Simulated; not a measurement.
Isolated molecules relaxed with PBE0-D4/def2-TZVP; ΔE leaves out vibrations. CCSD(T)/CBS adds triple-zeta CCSD(T) − MP2 to the extrapolated MP2 energy (def2 sets, frozen cores). DFT in def2-TZVPP. B3LYP here is the variant with VWN-RPA as its local correlation; programs differ in this. def2 core potentials past Kr. For I outer-core shells are correlated without core-valence functions, which leaves a few kJ/mol of doubt a bond. Each species was taken in one conformer, which may not be the lowest. Close contacts that the SMILES don't draw, and that count in the energies: Al···I 2.94 Å in `C=C(I)[CH2][AlH2]`.

`C=C(I)[CH2][AlH2]` + `OC[SiH](F)F` → `F[SiH](F)C[O][AlH2]` + `C=C(C)I`  (ligand exchange at the Al–C bond)

`C=C(I)[CH2][AlH2]`:

Z-matrix (Å, degrees):
```
C
Al 1 2.006
C 1 1.470 2 101.8
H 1 1.096 2 105.9 3 -115.8
H 1 1.093 2 118.2 3 121.5
I 2 2.936 1 71.0 3 29.1
H 2 1.587 1 117.5 3 -64.1
H 2 1.588 1 119.0 3 128.8
C 3 1.322 1 132.6 2 129.9
H 9 1.081 3 123.7 1 -172.5
H 9 1.086 3 118.3 1 7.3
```

`OC[SiH](F)F`:

Z-matrix (Å, degrees):
```
C
Si 1 1.867
O 1 1.419 2 112.4
H 1 1.094 2 109.6 3 -118.6
H 1 1.101 2 109.8 3 125.3
F 2 1.594 1 106.5 3 -48.2
F 2 1.586 1 111.2 3 67.8
H 2 1.478 1 115.2 3 -168.7
H 3 0.961 1 108.8 2 54.8
```

`F[SiH](F)C[O][AlH2]`:

Z-matrix (Å, degrees):
```
Si
F 1 1.587
C 1 1.866 2 110.2
F 1 1.591 2 107.1 3 119.5
H 1 1.478 2 107.9 3 -123.5
O 3 1.408 1 107.7 2 -67.3
H 3 1.100 1 109.9 2 169.7
H 3 1.097 1 110.1 2 52.8
Al 6 1.694 3 133.9 1 -119.0
H 9 1.583 6 117.7 3 -0.4
H 9 1.574 6 116.0 3 179.3
```

`C=C(C)I`:

Z-matrix (Å, degrees):
```
C
C 1 1.487
H 1 1.093 2 111.0
H 1 1.093 2 111.0 3 119.0
H 1 1.093 2 110.0 3 -120.5
I 2 2.103 1 114.4 3 -59.4
C 2 1.322 1 126.1 3 120.6
H 7 1.081 2 123.0 1 180.0
H 7 1.086 2 119.3 1 -0.0
```

```csv
level,ΔE (kJ/mol),difference from CCSD(T)/CBS
PBE-D4,-111.4,17.0
PBE0-D4,-116.8,11.6
B3LYP-D4,-136.6,-8.2
ωB97X-V,-132.8,-4.4
ωB97M-V,-128.6,-0.2
B2PLYP,-140.8,-12.4
PBE,-115.2,13.2
r2SCAN,-123.5,4.9
PBE0,-119.9,8.5
HF/def2-TZVPP,-165.6,-37.2
MP2/def2-TZVPP,-130.4,-2.0
SCS-MP2/def2-TZVPP,-138.5,-10.1
CCSD/def2-TZVPP,-138.6,-10.2
MP2/def2-QZVPP,-128.6,-0.2
SCS-MP2/def2-QZVPP,-137.0,-8.6
MP2/CBS(def2),-126.6,1.8
CCSD(T)/CBS,-128.4,0
```

Largest T1 diagnostic among the species: 0.013.

The D4 term adds +6.2 kJ/mol with B3LYP and +3.1 kJ/mol with PBE0; it sums over pairs of atoms, weighted by their polarisabilities, and B3LYP, whose exchange is more repulsive, gets the larger term. In def2-TZVPP, CCSD(T) changes the Hartree–Fock value by +33.4 kJ/mol (the triples alone add +6.3 kJ/mol) and MP2 changes it by +35.2 kJ/mol. From PBE to PBE0 (25 % exact exchange), in def2-TZVPP and without D4, ΔE moves by −4.8 kJ/mol.

CCSD(T)/CBS has its own doubt, a few kJ/mol and more with outer-core shells, so smaller differences from it don't rank the levels.

Wall times of runs on species here (9 to 11 atoms): PBE-D4/def2-TZVPP single point (4 runs), 1.5 to 3.1 s each; B3LYP-D4/def2-TZVPP single point (4 runs), 2.4 to 6.5 s each; wB97M-V/def2-TZVPP single point (4 runs), 6.5 to 15 s each; B97M-V/def2-TZVPP single point, 14 s; PBE0-D4/def2-TZVP relaxation (4 runs), 18 to 81 s each; PBE0-D4/def2-TZVP vibrational analysis, 4 min. They ran on 4 threads of Arm Neoverse V1 or Arm Neoverse V2 (where recorded). Some hosts were shared with other jobs. The program was a development build.
